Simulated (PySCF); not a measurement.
Species: C3H11FSi2.
Structure used (PBE0-D3(BJ)/def2-SVP), in Å, numbered top down from 1:
```xyz
17
C3H11FSi2 angstrom
F      2.5594   -2.1591    0.1660
C      2.9546   -0.9002   -0.2520
Si     1.7562    0.3885    0.4695
C     -0.0094   -0.0468   -0.0199
C     -1.0715    0.8820    0.5824
Si    -2.8388    0.4067    0.1152
H      3.9951   -0.7226    0.0735
H      2.9514   -0.8750   -1.3569
H      1.8852    0.3924    1.9595
H      2.1470    1.7391   -0.0490
H     -0.0691   -0.0450   -1.1228
H     -0.1775   -1.0948    0.2846
H     -0.9041    1.9259    0.2640
H     -1.0017    0.8912    1.6844
H     -2.9976    0.4251   -1.3730
H     -3.1468   -0.9744    0.6014
H     -3.8260    1.3589    0.7134
```

Method: PySCF 2.14.0, PBE0-D3(BJ)/def2-SVP geometry optimisation, gas phase.

Masses are those of the commonest isotopes; rigid-rotor values at the optimised geometry. The values belong to one conformer with, in the numbering `[F:1][CH2:2][SiH2:3][CH2:4][CH2:5][SiH3:6]`, F1–C2–Si3–C4 -55°, C2–Si3–C4–C5 176°, Si3–C4–C5–Si6 -179°.

Question: Give the principal moments of inertia and the rotational constants in MHz.

Answer: Ia = 97.14, Ib = 677.22, Ic = 741.07 u·Å²; 505379 MHz·u·Å²/I gives A = 5202, B = 746.3, C = 682.0 MHz.

Question: Classify the top.

Answer: A near-prolate asymmetric top: κ = (2 × 746.3 − 5202 − 682.0)/(5202 − 682.0) = -0.97.

Question: Is it planar, by Δ = Ic − Ia − Ib?

Answer: Not planar: Δ = Ic − Ia − Ib = -33.29 u·Å². For a rigid frame Δ = −2 Σ m c², so Σ m c² = 16.65 u·Å² lies off the ab plane: 11.72 from hydrogen and 4.93 from heavier atoms. The atom farthest from that plane is 1.53 Å away.

Question: Predict some low-J microwave lines.

Answer: The dipole components are |μa| = 0.26 D, |μb| = 1.27 D, |μc| = 0.84 D. Intensities carry the squares of the components, which stand as 0.04 : 1.00 : 0.44 (a : b : c). Some lines, for components of 0.1 D or more:

```tsv
type	branch	J(Ka,Kc)	MHz	lower level (cm⁻¹)
b	R	4(0,4) ← 3(1,3)	1407	0.429
a	R	2(1,1) ← 1(1,0)	2921	0.198
b	R	1(1,1) ← 0(0,0)	5884	0.000
b	Q	2(2,1) ← 2(1,2)	13561	0.289
b	R	3(2,2) ← 2(1,1)	17653	0.296
c	R	5(2,3) ← 4(1,3)	20308	0.637
c	Q	4(3,2) ← 4(2,2)	22434	1.076
c	R	3(3,1) ← 2(2,1)	26727	0.742
b	R	5(3,3) ← 4(2,2)	29577	1.076
c	Q	5(4,2) ← 5(3,2)	31416	2.062
b	Q	4(4,0) ← 4(3,1)	31417	1.824
```

Question: Estimate the classical rotational partition function at 50 K, 100 K and 298.15 K.

Answer: Point group C1, symmetry number σ = 1; q = (√π/σ)·√((kT/h)³/(ABC)), k/h = 20836.6 MHz/K: 36600 at 50 K, 104000 at 100 K, 533000 at 298.15 K.

Stationary, but not proved a minimum. These are rigid-rotor constants of the computed structure; measured ground-state constants (B0) also hold zero-point vibration. A rigid rotor knows nothing of internal rotation, which can split or shift real lines.

On Arm Neoverse V1, one thread, on a shared host, this took 44 s wall. That covers the optimisation of the geometry.
